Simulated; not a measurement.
A set of 12 reactions (ligand exchange), with CCSD(T)/CBS values in kJ/mol:

| reaction | ΔE |
| --- | --- |
| `CC(F)([SiH3])Br` + `[OH][Cd][O][SiH3]` → `[SiH3][O][Cd][O][SiH3]` + `CC(F)Br` | -123.2 |
| `BC[SiH2]S[SiH3]` + `[SiH3]S` → `[SiH3]S[SiH2]S[SiH3]` + `BC` | -58.8 |
| `CO[SiH2][Si](O)(O)F` + H–F → `O[Si](O)(F)F` + `CO[SiH3]` | -168.0 |
| `C=C[SiH](O)I` + `O[SiH2]O` → `C=C[SiH](O)O[SiH2]O` + HI | -33.6 |
| `O=C[SiH](O)CO` + H₂S → `OC[SiH](O)S` + `C=O` | -79.2 |
| `COB(O)S` + H–F → `COB(F)S` + H₂O | -12.0 |
| `C[O][SnH2][S]C` + CH₃SH → `C[S][SnH2][S]C` + CH₃OH | -43.6 |
| `BN([SiH3])[SiH2]Cl` + HI → `Cl[SiH2]I` + `BN[SiH3]` | -30.5 |
| `C=C[Si](N)(Cl)O[SiH3]` + `B[SiH](O)[SiH3]` → `B[SiH]([SiH3])O[SiH3]` + `C=C[Si](N)(O)Cl` | 3.3 |
| `[SiH3][Al]([Cl])[SnH3]` + H–F → `[F][Al]([SiH3])[Cl]` + `[SnH4]` | -135.4 |
| `C=C[SiH2]S` + `S[SiH](Cl)Cl` → `C=C[SiH2]S[SiH](Cl)Cl` + H₂S | -13.0 |
| `CO[SiH](F)[Se]C` + `S[SiH2]Cl` → `CO[SiH](F)S[SiH2]Cl` + `C[SeH]` | -7.7 |

Computed with an electronic-structure code on PBE0-D4/def2-TZVP structures; ΔE is electronic, products minus reactants. CCSD(T)/CBS adds triple-zeta CCSD(T) − MP2 to the extrapolated MP2 energy (def2 sets, frozen cores). Small cases extrapolate CCSD(T) itself. Functionals use def2-TZVPP. B3LYP here is the variant with VWN-RPA as its local correlation; programs differ in this. Elements past krypton have def2 core potentials. For Br, Cd, I, Se, Sn outer-core shells are correlated without core-valence functions, which leaves a few kJ/mol of doubt a bond. Scalar relativity is left out up to krypton. One conformer a species, not always the lowest.

Q: Give the mean, mean absolute and largest difference (level minus CCSD(T)/CBS, kJ/mol) for: PBE-D4, r2SCAN-D4, PBE0-D4, B3LYP-D4, ωB97X-V, MP2/def2-TZVPP, SCS-MP2/def2-TZVPP, CCSD/def2-TZVPP, HF/def2-QZVPP, MP2/def2-QZVPP, SCS-MP2/def2-QZVPP, HF/CBS(def2), MP2/CBS(def2), CCSD/CBS(def2). (Estimate.)

A: the program gave:
```tsv
level	mean	mean absolute	largest
PBE-D4	4.6	6.8	26.6
r2SCAN-D4	-1.3	2.3	-9.9
PBE0-D4	1.6	4.2	15.7
B3LYP-D4	-1.5	3.4	-9.1
ωB97X-V	-1.1	3.5	-13.2
MP2/def2-TZVPP	-2.0	3.4	-6.7
SCS-MP2/def2-TZVPP	-2.9	4.9	-13.5
CCSD/def2-TZVPP	-1.7	5.7	-11.5
HF/def2-QZVPP	-9.9	14.5	-42.0
MP2/def2-QZVPP	-1.8	3.5	6.7
SCS-MP2/def2-QZVPP	-2.8	3.6	-11.0
HF/CBS(def2)	-10.0	14.6	-42.1
MP2/CBS(def2)	-1.4	3.9	10.9
CCSD/CBS(def2)	-1.1	2.0	-5.5
```

The largest T1 diagnostic in the set is 0.016, for `[OH][Cd][O][SiH3]` (customary mark 0.02).

CCSD(T)/CBS is a level of theory with its own doubt, and the functionals carry their triple-zeta basis error, so these figures describe this set and don't rank the functionals.

Wall times of runs on species here (2 to 15 atoms): PBE-D4/def2-TZVPP single point (44 runs), 0.2 to 7 s each on 2 to 4 threads, plus one NVIDIA H100 GPU for 11 of the runs; r2SCAN-D4/def2-TZVPP single point (44 runs), 0.45 to 13 s each on 2 to 4 threads, plus one NVIDIA H100 GPU for 11 of the runs; CCSD(T)/def2-TZVPP single point (44 runs), 0.25 s to 17 min each on 2 to 4 threads, plus one NVIDIA H100 GPU for 14 of the runs; PBE0-D4/def2-TZVP vibrational analysis (27 runs), 0.8 s to 3.6 min each on 2 to 4 threads, plus one NVIDIA H100 GPU for one of the runs. They ran on various AMD EPYC, Arm Neoverse and Intel Xeon processors (where recorded). Some hosts and some GPUs were shared, so the times are rough. The program was a development build.
